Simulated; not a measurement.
All-electron atom: the thorium ion Th2+ in [Rn] 5f1 6d1 (the NIST ground configuration). Method: scalar-relativistic Kohn-Sham, SCAN, spin-polarised, spherical densities, finite nucleus; open shells are filled with parallel spins first (spin-orbit coupling, left out, can overturn this in heavy ions); meta-GGA in the generalised Kohn-Sham scheme; Fermi nuclear charge, rms radius 5.7848 fm; computed with a radial shooting solver on a logarithmic mesh with Libxc functionals.

Normalised radial functions P(r) = r R(r), r in bohr:

```
   r/bohr * 5d down, o 6d up (the largest magnitude, 1.19, reaches the edge; | marks zero, & curves that meet)
0.0008884                             &
 0.001204                             &
 0.001645                             &
 0.002247                             &
 0.003046                             &
 0.004161                             &
 0.005639                             &
 0.007703                             &
  0.01044                             &
  0.01426                             o*
  0.01949                             o*
  0.02641                             |o*
  0.03608                             |o  *
  0.04889                             | o   *
   0.0668                             |  o     *
  0.09053                             |  o      *
   0.1237                             | o    *
    0.169                           *o|
    0.229                 *       o   |
   0.3128               *         o   |
    0.424                          *  o
   0.5792                             |    o          *
    0.785                             |      o                   *
    1.072                             |o                     *
    1.465                      o      |           *
    1.986               o             |   *
    2.713              o              |*
    3.676                   o         *
    5.022                        o    *
    6.807                            o*
    9.299                             &
```

5d down: eigenvalue -100.53 eV, 2 radial nodes at r = 0.161, 0.443 bohr, <r> = 0.932 bohr, 90 % of the charge inside 1.36 bohr. 6d up: eigenvalue -14.038 eV, 3 radial nodes at r = 0.160, 0.431, 1.13 bohr, <r> = 2.84 bohr, 90 % of the charge inside 4.20 bohr.

Cost: the run behind this took 0.47 s of wall time on one thread (processor not recorded).
